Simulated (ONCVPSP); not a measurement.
# neptunium (Np), ONCV: configuration errors across variants

- Element: Np
- Generator: ONCVPSP 4.0.1
- Type: optimised norm-conserving Vanderbilt (ONCV)
- Functional: PW91
- Relativity: scalar-relativistic
- Frozen core: [Xe] 4f14 5d10
- Valence charge: 15
- Reference configuration: 5f4 6s2 6p6 6d1 7s2
- Partial waves: 6s+7s: rc 2.70 bohr, ncon 4, nbas 7, qcut 4.2 1/bohr, 2 projectors; 6p: rc 2.90 bohr, ncon 4, nbas 7, qcut 4 1/bohr, 2 projectors, debl 3.4 Ha; 6d: rc 2.90 bohr, ncon 4, nbas 8, qcut 3 1/bohr, 2 projectors, debl 1.2 Ha; 5f: rc 1.85 bohr, ncon 3, nbas 8, qcut 8.5 1/bohr, 3 projectors, debl 1.5 Ha
- Local potential: polynomial inside 1.80 bohr (lpopt 5, dvloc0 2 Ha)
- Core correction: none

All-electron excitation energies from the reference (eV): (1) 5f4 6s2 6p6 6d1 7s1 6.865; (2) 5f4 6s2 6p6 6d1 7s0 19.154; (3) 5f5 6s2 6p6 6d0 7s2 -0.975.

1 further variants failed, have other tests or another functional or relativity, and are left out.

A true bound ghost makes a file unfit for plane-wave use even where its test errors are small: the radial tests pick states by their node count and pass the ghost by.

Errors AE − PS in meV (a dash: test not solved or not reliable):

```tsv
change	(1)	(2)	(3)	bound ghosts	GHOST(+) flags above zero
base	-4.4	-12	+9.1	none	none
p: qcut 3	-4.5	-13	+3.6	none	none
s: qcut 3.6; p: qcut 3.5; d: qcut 2.6; f: qcut 7.3	-4.5	-14	+28	none	s, d
f: nproj 0; local potential the f channel	-4.5	-13	-1.0	s	p, d
s: ncon 5, nbas 8	-4.3	-11	+7.2	none	s
f: qcut 11	-4.4	-12	-22	none	none
core correction Teter function, fcfact 5.75, rcfact 1.5	-5.5	-20	-12	none	none
```

Give the same row for: s: rc 3.28.

-4.6, -14, +12; bound ghosts: none; GHOST(+) flags above zero: none.

Time and hardware: 8 timed runs behind this took 7.1 to 9.2 s of wall time each (median 8.5 s), on one thread (processor not recorded).
